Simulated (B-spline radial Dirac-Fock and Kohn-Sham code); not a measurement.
**Levels of muonic ²²⁷Ac**

Nucleus: ²²⁷Ac, Gaussian distribution, rms radius 5.6697 fm (empirical formula).

The computed values come from a radial B-spline solver: the Dirac equation of a negative muon with reduced mass in the field of a spherical finite nucleus, with the Uehling potential to all orders; nuclear polarisation, deformation, hyperfine structure, self-energy, higher-order vacuum polarisation, relativistic recoil and electron screening are left out. For strongly deformed nuclei the low levels mix with nuclear rotations, which this model lacks.

```csv
level,binding (keV),"point nucleus, no QED (keV)",vacuum polarisation (keV),⟨r⟩ (fm)
1s1/2,12030,25300,77.278,7.7
2s1/2,4198,6528,23.553,22.5
2p1/2,5600,6528,37.966,14.4
2p3/2,5369,5723,34.802,15.1
3s1/2,2069,2807,9.311,46.1
3p1/2,2503,2807,12.933,35.5
3p3/2,2442,2567,12.231,36.4
3d3/2,2570,2567,13.091,28.6
3d5/2,2512,2504,12.189,29.6
4d3/2,1440,1441,5.701,57.9
4d5/2,1416,1414,5.367,59.1
4f5/2,1419,1414,4.774,50.3
4f7/2,1406,1401,4.617,51.0
```

**Question.** By how much does the finite nuclear size lower the 1s binding energy?

**Answer.** By 13350 keV, 52.76 % of the point-nucleus value (point value plus vacuum polarisation less the binding energy). The 1s orbit has ⟨r⟩ = 7.7 fm.
